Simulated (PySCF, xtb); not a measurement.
C₄H₈BF, SMILES CB(C)/C=C\F.

GFN2-xTB (xtb 6.7.1) at its own geometry gives an orbital gap of 3.74 eV and a dipole moment of 1.64 D.

Geometry optimised at B3LYP-D3(BJ)/def2-SVP. The structure was generated by enumeration; whether it is a known compound was not checked. One conformer was computed; it need not be the lowest.

Q: What does M06-2X/def2-TZVP (PySCF) give? (Estimate from the structure and the level; the computed values follow.)

A: gap 8.58 eV (levels -9.11 and -0.53 eV), dipole 1.20 D.
